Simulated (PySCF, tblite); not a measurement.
Isomers of C4H14OSSi2, one GFN2-xTB conformer each. Single-point energies are computed at PBE0/pcSseg-1 (PySCF, gas phase, no added dispersion term), electronic only.

```tsv
SMILES	GFN2-xTB relative energy (kJ/mol)
C[S@@](=O)CCC([SiH3])[SiH3]	315.8
CC(C)[C@@H]([SiH3])O[SiH2]S	0.0
CC(C)C[Si@@H](O)[SiH2]S	38.4
CCCC[Si@@H](O)[SiH2]S	56.9
CC[Si@@H](O)SC[SiH2]C	89.5
CC[Si@@](O)(C[SiH3])SC	98.2
```

Conformers: `[CH3:1][S@@:2](=[O:3])[CH2:4][CH2:5][CH:6]([SiH3:7])[SiH3:8]` with C1–S2–C4–C5 -72°, S2–C4–C5–C6 -164°, C4–C5–C6–Si7 -63°; `[CH3:1][CH:2]([CH3:3])[C@@H:4]([SiH3:5])[O:6][SiH2:7][SH:8]` with C1–C2–C4–Si5 71°, C2–C4–O6–Si7 59°, C4–O6–Si7–S8 174°, O6–Si7–S8–H -22°; `[CH3:1][CH:2]([CH3:3])[CH2:4][Si@@H:5]([OH:6])[SiH2:7][SH:8]` with C1–C2–C4–Si5 174°, C2–C4–Si5–O6 -154°, C4–Si5–O6–H -56°, C4–Si5–Si7–S8 78°, Si5–Si7–S8–H 180°; `[CH3:1][CH2:2][CH2:3][CH2:4][Si@@H:5]([OH:6])[SiH2:7][SH:8]` with C1–C2–C3–C4 -179°, C2–C3–C4–Si5 180°, C3–C4–Si5–O6 174°, C4–Si5–O6–H 65°, C4–Si5–Si7–S8 -145°; `[CH3:1][CH2:2][Si@@H:3]([OH:4])[S:5][CH2:6][SiH2:7][CH3:8]` with C1–C2–Si3–O4 57°, C2–Si3–O4–H 56°, C2–Si3–S5–C6 -174°, Si3–S5–C6–Si7 153°, S5–C6–Si7–C8 58°; `[CH3:1][CH2:2][Si@@:3]([OH:4])([CH2:5][SiH3:6])[S:7][CH3:8]` with C1–C2–Si3–O4 -173°, C2–Si3–O4–H -54°, C2–Si3–C5–Si6 -58°, C2–Si3–S7–C8 174°.

Problem. What does PBE0/pcSseg-1 give for the same structures?

Solution. 
```tsv
SMILES	PBE0/pcSseg-1 E (Eh)	PBE0/pcSseg-1 (kJ/mol)	GFN2-xTB (kJ/mol)	point group
CC[Si@@](O)(C[SiH3])SC	-1212.61902	0.0	98.2	C1
CC[Si@@H](O)SC[SiH2]C	-1212.61302	15.7	89.5	C1
CCCC[Si@@H](O)[SiH2]S	-1212.59738	56.8	56.9	C1
CC(C)C[Si@@H](O)[SiH2]S	-1212.59603	60.3	38.4	C1
CC(C)[C@@H]([SiH3])O[SiH2]S	-1212.56378	145.0	0.0	C1
C[S@@](=O)CCC([SiH3])[SiH3]	-1212.45742	424.3	315.8	C1
```

GFN2-xTB puts CC(C)[C@@H]([SiH3])O[SiH2]S lowest instead; measured from each level's own lowest isomer, the values differ by up to 145.0 kJ/mol (CC(C)[C@@H]([SiH3])O[SiH2]S: 0.0 against 145.0). As drawn, the lowest has an O–H bond and an Si–O bond, which the highest lacks; the highest has an S=O bond, which the lowest lacks. Neighbours about 10 kJ/mol apart or less (CCCC[Si@@H](O)[SiH2]S and CC(C)C[Si@@H](O)[SiH2]S) can change places with a better method, another conformer or zero-point energy.

Problem. Which frontier levels, dipoles and rotational constants go with these structures?

Solution. 
```csv
SMILES,"HOMO (eV, PBE0/pcSseg-1)",LUMO (eV),dipole (D),"A, B, C (MHz)"
CC[Si@@](O)(C[SiH3])SC,-6.66,0.60,0.81,"1396, 802.2, 636.0"
CC[Si@@H](O)SC[SiH2]C,-6.76,0.49,0.98,"3195, 458.3, 420.6"
CCCC[Si@@H](O)[SiH2]S,-7.07,-0.68,2.48,"2056, 448.6, 383.5"
CC(C)C[Si@@H](O)[SiH2]S,-7.06,-0.64,2.33,"1178, 841.6, 560.6"
CC(C)[C@@H]([SiH3])O[SiH2]S,-7.21,0.16,2.99,"1840, 614.8, 526.2"
C[S@@](=O)CCC([SiH3])[SiH3],-6.68,0.32,3.17,"1829, 598.6, 492.8"
```

Problem. What happens when harmonic zero-point energies from GFN2-xTB frequencies are added?

Solution. 
```csv
SMILES,ZPE (kJ/mol),electronic (kJ/mol),with ZPE (kJ/mol)
CC[Si@@](O)(C[SiH3])SC,443.2,0.0,0.0
CC[Si@@H](O)SC[SiH2]C,444.0,15.7,16.5
CCCC[Si@@H](O)[SiH2]S,443.2,56.8,56.8
CC(C)C[Si@@H](O)[SiH2]S,443.0,60.3,60.2
CC(C)[C@@H]([SiH3])O[SiH2]S,432.4,145.0,134.2
C[S@@](=O)CCC([SiH3])[SiH3],425.5,424.3,406.6
```

The zero-point energies span 18.5 kJ/mol. The order is unchanged.

Wall time of the runs with 22 atoms in the input: PBE0/pcSseg-1 NMR shielding in PySCF (6 runs), 53 to 98 s each. They ran on one thread of Arm Neoverse N1 or Arm Neoverse V1. The hosts were shared with other jobs, which can slow a run.
